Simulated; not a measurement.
The same molecule with X = B, Al, Ga, In. PBE0-D4/def2-TZVP geometries, multiplicity 1. Each molecule was computed in one conformer, which needn't be the lowest.

Elements past krypton have def2 core potentials. Scalar relativity is left out up to krypton.

| X | molecule | mean X–C bond length / Å | mean X–O bond length / Å | HOMO energy (ωB97M-V/def2-TZVPP) / eV | LUMO energy (ωB97M-V/def2-TZVPP) / eV | LUMO energy (PBE0/def2-TZVPP) / eV |
| --- | --- | --- | --- | --- | --- | --- |
| B | `CCB(O)O` | 1.575 | 1.366 | -11.08 | 2.03 | 0.68 |
| Ga | `C[CH2][Ga]([OH])[OH]` | 1.952 | 1.793 | -10.48 | 1.38 | -0.22 |
| In | `C[CH2][In]([OH])[OH]` | 2.139 | 1.994 | -10.22 | 0.64 | -0.98 |

**Question.** Give the row for X = Al, `C[CH2][Al]([OH])[OH]`. (An estimate is asked.)

**Answer.** The program gave:
| X | molecule | mean X–C bond length / Å | mean X–O bond length / Å | HOMO energy (ωB97M-V/def2-TZVPP) / eV | LUMO energy (ωB97M-V/def2-TZVPP) / eV | LUMO energy (PBE0/def2-TZVPP) / eV |
| --- | --- | --- | --- | --- | --- | --- |
| Al | `C[CH2][Al]([OH])[OH]` | 1.949 | 1.698 | -10.04 | 1.41 | -0.06 |

From B to In the mean X–C bond length rises at each step, by 0.564 Å in all; the mean X–O bond length rises at each step, by 0.628 Å in all; the HOMO energy (ωB97M-V/def2-TZVPP) isn't monotonic: highest at Al, lowest at B; the LUMO energy (ωB97M-V/def2-TZVPP) falls at each step, by 1.39 eV in all; the LUMO energy (PBE0/def2-TZVPP) falls at each step, by 1.66 eV in all. Bonds lengthen as the atom grows down the group.

Positive LUMOs are unbound, so they and the gaps depend on the basis.

Wall-clock times of runs on species here (12 atoms): PBE0-D4/def2-TZVPP single point (4 runs), 3.1 to 4.1 s each; B97M-V/def2-TZVPP single point (4 runs), 9 to 12 s each; wB97M-V/def2-TZVPP single point (4 runs), 12 to 15 s each; PBE0-D4/def2-TZVP relaxation (4 runs), 33 s to 2.7 min each; PBE0-D4/def2-TZVP vibrational analysis (4 runs), 2.7 to 4.5 min each. They ran on 4 threads of various Arm Neoverse and Intel Xeon processors. The hosts were shared with other jobs. The program was a development build.
